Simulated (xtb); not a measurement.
xtb was given this input:
```
$ xtb mol.xyz --gfn 2 --uhf 1 --alpb chcl3 --json

# file mol.xyz
17

C     -2.86940762     0.04230958     0.04061680
C     -1.49251200     0.02059238     0.02077269
C     -0.76964542    -1.10670664    -0.46122192
C      0.60065833    -1.11868845    -0.47556411
C      1.34045314    -0.02581735    -0.01768787
C      2.83523812    -0.03240613    -0.04110719
C      0.64717806     1.09259535     0.45923992
C     -0.72087053     1.12517956     0.48211883
H     -3.44548796    -0.79521068    -0.30925238
H     -3.40864576     0.89741059     0.40629066
H     -1.32637261    -1.96090267    -0.81821381
H      1.12443398    -1.98904985    -0.84687777
H      3.21858061    -1.01579588    -0.30197407
H      3.23522463     0.25477780     0.93086154
H      3.20460889     0.68682114    -0.77355242
H      1.21174650     1.94351087     0.81542914
H     -1.24064055     1.99608895     0.85428617
```

### Question
What total energy does GFN2-xTB with ALPB(chcl3) (xtb) give?

### Answer
-21.6579 Eh

### Question
Estimate the dipole moment that GFN2-xTB with ALPB(chcl3) returns for this input.

### Answer
1.06 D

### Question
What partial charges in atom order does GFN2-xTB with ALPB(chcl3) give?

### Answer
C1 -0.10, C2 0.02, C3 -0.04, C4 -0.04, C5 0.01, C6 -0.11, C7 -0.04, C8 -0.04, H9 0.03, H10 0.04, H11 0.03, H12 0.03, H13 0.05, H14 0.05, H15 0.05, H16 0.03, H17 0.03
